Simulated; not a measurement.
Si3C⁺. Charge 1, multiplicity 2. Geometry r2SCAN-D4/def2-TZVP, that of the neutral singlet; atoms count from 1.

```xyz
4

Si    0.785   -0.461   -1.582
Si    0.963    0.481    0.548
Si   -0.985   -0.693   -0.077
C    -0.763    0.674    1.111
```

The structure comes from a short search, and lower isomers may exist.

Estimate the Mulliken populations from the PBE0/def2-TZVP orbitals of the program.


```
atom  charge (e)  spin (α − β)
 Si1        0.43          0.29
 Si2        0.28          0.01
 Si3        0.28          0.01
  C4        0.00          0.68
```
Mulliken values and Mayer orders depend strongly on the basis.

Where does the spin sit?

Summed by element: Si 0.32, C 0.68, of 1 unpaired in all. Largest on single atoms: C4 0.68, Si1 0.29, Si2 0.01.

And the Mayer bond orders between bonded heavy atoms (over 0.3)?

Si1–Si2 0.93 (2.34 Å); Si1–Si3 0.93 (2.34 Å); Si2–Si3 0.88 (2.36 Å); Si2–C4 1.31 (1.82 Å); Si3–C4 1.31 (1.82 Å). Values over 0.3 also appear between atoms too far apart for a bond (Si1–C4 0.45 at 3.31 Å); they arise where an orbital or an unpaired electron spreads over both atoms.
